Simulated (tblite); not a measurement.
Species: C4H4Cl2O.
SMILES with atom numbers: `[CH3:1]/[C:2](=[CH:3]/[Cl:4])[C:5](=[O:6])[Cl:7]` (hydrogens: H8, H9, H10 on C1; H11 on C3)

Computed with GFN2-xTB (tblite), gas phase: L-BFGS steps from a force-field or distance-geometry start until the largest atomic force falls under 0.01 eV/Å.

The end geometry, which sets the zero of energy:
```
atom  x, y, z in Å
C1     -1.0659   -0.6171   -0.5507
C2      0.1404   -0.0075    0.0929
C3      1.0535   -0.7868    0.6981
Cl4     2.4721   -0.2489    1.4548
C5      0.3221    1.4444    0.0559
O6      1.1506    2.0994    0.6028
Cl7    -0.8786    2.2732   -0.9591
H8     -1.0647   -0.4161   -1.6198
H9     -1.9734   -0.1864   -0.1332
H10    -1.0791   -1.6911   -0.3927
H11     0.9284   -1.8605    0.7250
```

Question: These geometries come from the run, each turned onto the end geometry. Order them by energy, lowest first.
A.
```
atom  x, y, z in Å
C1     -1.0638   -0.6903   -0.5928
C2      0.1040   -0.0027    0.0435
C3      1.0916   -0.7504    0.5897
Cl4     2.4655   -0.0627    1.3404
C5      0.2790    1.4487    0.1597
O6      1.1997    1.9025    0.6631
Cl7    -0.9592    2.5317   -0.5244
H8     -0.7948   -1.1340   -1.5633
H9     -1.8534    0.0331   -0.7744
H10    -1.4169   -1.4435    0.1208
H11     0.9538   -1.8296    0.5117
```
B.
```
atom  x, y, z in Å
C1     -1.0526   -0.6389   -0.5753
C2      0.1311    0.0144    0.0772
C3      1.0909   -0.7742    0.5963
Cl4     2.5090   -0.2601    1.3649
C5      0.2721    1.4690    0.1515
O6      1.1607    2.0889    0.6443
Cl7    -1.0625    2.3804   -0.5944
H8     -0.7581   -1.0755   -1.5279
H9     -1.8407    0.0820   -0.7579
H10    -1.4368   -1.4332    0.0595
H11     0.9925   -1.8500    0.5358
```
C.
```
atom  x, y, z in Å
C1     -1.0611   -0.6205   -0.5518
C2      0.1376   -0.0026    0.1003
C3      1.0527   -0.7908    0.6913
Cl4     2.5048   -0.2667    1.3965
C5      0.3196    1.4519    0.0708
O6      1.1328    2.1192    0.6237
Cl7    -0.8929    2.2820   -0.9393
H8     -1.0114   -0.4508   -1.6329
H9     -1.9862   -0.1638   -0.1823
H10    -1.0867   -1.6943   -0.3469
H11     0.8963   -1.8609    0.7446
```
D.
```
atom  x, y, z in Å
C1     -1.0600   -0.6205   -0.5498
C2      0.1385    0.0011    0.0980
C3      1.0526   -0.7852    0.6922
Cl4     2.4997   -0.2668    1.4025
C5      0.3140    1.4541    0.0679
O6      1.1384    2.1070    0.6247
Cl7    -0.8933    2.2884   -0.9333
H8     -1.0146   -0.4698   -1.6288
H9     -1.9789   -0.1630   -0.1893
H10    -1.0915   -1.6873   -0.3439
H11     0.9006   -1.8555    0.7339
```
E.
```
atom  x, y, z in Å
C1     -1.0717   -0.6749   -0.5892
C2      0.1055    0.0014    0.0368
C3      1.0806   -0.7444    0.5834
Cl4     2.4706   -0.1751    1.3488
C5      0.2795    1.4462    0.1466
O6      1.1958    2.0206    0.6655
Cl7    -0.9736    2.4934   -0.5353
H8     -0.7946   -1.1374   -1.5300
H9     -1.8625    0.0352   -0.7763
H10    -1.4254   -1.4479    0.0825
H11     1.0012   -1.8144    0.5411
```

Answer: D (0.004 eV), C (0.010 eV), B (0.061 eV), E (0.142 eV), A (0.473 eV).

In the order of the answer:

```tsv
step	E above end (eV)	largest force (eV/Å)	rms force component (eV/Å)	rms distance from end (Å)	rms bond change (Å)	bond most changed (Å)
45	0.004	0.07	0.027	0.041	0.001	C1–H8 +0.003
41	0.010	0.28	0.097	0.040	0.005	C1–H9 +0.008
19	0.061	0.03	0.012	0.390	0.002	C1–H9 -0.004
4	0.142	0.81	0.229	0.407	0.007	C5=O6 +0.010
1	0.473	4.91	1.168	0.420	0.017	C5=O6 -0.046
```

The cost below is that of the whole relaxation. Time: 0.36 s of wall time. Hardware: one thread, Arm Neoverse V1 (aarch64), shared host with 64 logical CPUs at a one-minute load of 41.
